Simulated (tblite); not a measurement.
Species: C3H9GeNOS.
Geometry (GFN2-xTB, Å), atoms numbered from 1 in this order:
```
atom  x, y, z in Å
C1    -1.140    1.022    0.065
N2    -0.753   -0.350    0.249
C3    -1.800   -1.238    0.708
C4     0.476   -0.825    0.025
O5     0.798   -1.985    0.200
Ge6    1.985    0.370   -0.608
S7     2.688    1.758    0.978
H8    -1.542    1.426    0.998
H9    -0.283    1.627   -0.232
H10   -1.910    1.100   -0.708
H11   -2.622   -1.257   -0.011
H12   -1.380   -2.237    0.809
H13   -2.180   -0.902    1.675
H14    3.107   -0.575   -0.968
H15    1.730    1.279   -1.804
H16    2.818    0.796    1.882
```

Calculated harmonic vibrations of the isolated species, GFN2-xTB (tblite), most abundant isotopes, no scaling. Errors from tens to a few hundred cm⁻¹ against measured bands are possible. Modes of hydrogen on germanium and sulfur can be 10 to 20 % off. One conformer, not necessarily the lowest.

Harmonic wavenumbers (cm⁻¹): 40.2, 56.8, 93.8, 114.6, 148.6, 172.5, 197.5, 237.5, 281.8, 326.2, 371.6, 390.6, 439.6, 498.9, 566.9, 636.5, 671.3, 734.4, 806.8, 911.9, 1038.5, 1085.7, 1090.6, 1121.1, 1248.1, 1390.0, 1393.0, 1416.5, 1442.9, 1462.4, 1472.3, 1490.6, 1691.2, 1815.0, 1944.0, 2432.5, 2950.0, 2967.8, 2971.9, 2983.6, 3004.0, 3039.2.

A = 2415, B = 894.7, C = 782.1 MHz; mass 180.962 u (most abundant isotopes); point group C1, symmetry number 1.

Question: What is the zero-point energy?

Answer: Half the sum of the wavenumbers: 24574 cm⁻¹ = 70.26 kcal/mol.

Question: Entropy at 400 K, 1 bar (ideal gas, RRHO, classical rotation)?

Answer: Translation 42.97, rotation 30.51, vibration 44.46: S = 117.9 cal/(mol K).

Question: And Cp and H(400 K) − H(0)?

Answer: Cp = 46.25 cal/(mol K), of which vibrations give 38.30 (their classical limit is 42 R = 83.5); H(400 K) − H(0) = 11.92 kcal/mol without the zero-point energy, 8.74 from vibrations.

Question: Which modes carry the vibrational entropy at 400 K?

Answer: 40.2 cm⁻¹: 5.83; 56.8 cm⁻¹: 5.15; 93.8 cm⁻¹: 4.16; 114.6 cm⁻¹: 3.76; 148.6 cm⁻¹: 3.26; 172.5 cm⁻¹: 2.97 cal/(mol K); the other 36 give 19.34 together.

Question: Blend soft modes into free rotors: weight 1/[1 + (100 cm⁻¹/ν̃)⁴] for the oscillator and the rest for a rotor with moment μB/(μ + B), μ = h/(8π²ν), B = 10⁻⁴⁴ kg m². What vibrational entropy results?

Answer: 40.49 cal/(mol K) in place of 44.46, which changes −T·S at 400 K by +1.59 kcal/mol.

Question: How do the functions run with temperature in this model?

Answer: 
| T (K) | S (cal/(mol K)) | Cp (cal/(mol K)) | H − H(0) (kcal/mol) | G − H(0) (kcal/mol) | ln q(vib) |
| --- | --- | --- | --- | --- | --- |
| 50 | 61.1 | 14.6 | 0.53 | -2.52 | 0.73 |
| 100 | 73.4 | 21.3 | 1.44 | -5.90 | 2.26 |
| 298.15 | 105.4 | 39.1 | 7.56 | -23.87 | 8.49 |
| 373.15 | 114.8 | 44.5 | 10.70 | -32.13 | 10.64 |
| 500 | 128.9 | 52.3 | 16.86 | -47.61 | 14.05 |
| 750 | 152.5 | 63.9 | 31.48 | -82.89 | 20.13 |
| 1000 | 172.0 | 71.5 | 48.47 | -123.52 | 25.52 |

q(vib) and H(0) count from the zero-point level.

Question: What must be added to the electronic energy to get the Gibbs energy at 400 K and 1 bar?

Answer: ZPE + [H(400 K) − H(0)] − T·S = 70.26 + 11.92 − 47.18 = 35.00 kcal/mol.

Hindered rotation and anharmonicity are outside this model. Other conformers, if any are populated, would add a mixing term that is left out. The structure is chiral; the term R ln 2 for an equal mix with its mirror image is left out.

Hardware: Arm Neoverse N1, one thread, no GPU, on a shared host. Cost: 0.95 s of wall time. This covers the Hessian and the dipole derivatives.
